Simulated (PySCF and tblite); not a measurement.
Values are calculated unless marked as measured or tabulated.
Stationary points of C5H3F2OSe (charge -1) at GFN2-xTB, in Å:

Structure A

```
 1 O    -0.817    2.288    0.887
 2 C    -0.084    1.403    0.504
 3 Se    1.945    1.776    0.355
 4 C     2.093    0.011   -0.292
 5 C     0.906   -0.621   -0.353
 6 C    -0.241    0.101    0.075
 7 C    -1.581   -0.539   -0.018
 8 F    -2.559    0.081    0.686
 9 F    -1.568   -1.834    0.475
10 H     3.056   -0.385   -0.563
11 H     0.809   -1.641   -0.698
12 H    -1.959   -0.640   -1.058
```

Structure B

```
 1 O    -0.922    2.376    0.025
 2 C    -0.114    1.464   -0.002
 3 Se    1.878    1.847   -0.081
 4 C     2.113   -0.028   -0.082
 5 C     0.946   -0.697   -0.034
 6 C    -0.239    0.084    0.008
 7 C    -1.592   -0.488    0.059
 8 F    -1.816   -1.306    1.153
 9 F    -1.886   -1.327   -1.002
10 H     3.105   -0.443   -0.118
11 H     0.892   -1.776   -0.028
12 H    -2.365    0.293    0.076
```

Structure C

```
 1 O    -0.717    1.950    1.483
 2 C    -0.028    1.216    0.815
 3 Se    1.981    1.655    0.592
 4 C     2.070    0.100   -0.471
 5 C     0.884   -0.524   -0.583
 6 C    -0.230    0.053    0.089
 7 C    -1.559   -0.579    0.008
 8 F    -2.543    0.215   -0.540
 9 F    -2.093   -0.957    1.221
10 H     3.006   -0.198   -0.910
11 H     0.765   -1.433   -1.160
12 H    -1.531   -1.495   -0.608
```

The path came from a restrained scan, a climbing-image band and a saddle search at GFN2-xTB; energies are PBE/pcSseg-1 + D3(BJ)//GFN2-xTB, thermal terms GFN2-xTB.

Task: Which structure is a saddle point, and along which motion?

Result: A: one imaginary mode (45i cm⁻¹ at GFN2-xTB, mostly on F8, F9, O1), along the rotation about the C6–C7 bond (torsion C2–C6–C7–F8 from -121° to 60°, rising).

Task: Give their symmetry and energies above the lowest.

Result: A C1, 6.7 kcal/mol; B Cs, 0.0 kcal/mol; C Cs, 4.2 kcal/mol.

The ion is treated without a counter-ion. Spin–orbit effects of heavy atoms on shieldings are missing.

Time and hardware: the calculation behind this (12 atoms in its input) took 1.9 min (wall time) on one thread of Arm Neoverse V2, with a peak memory of 0.76 GiB. The host was shared, so the time is rough.
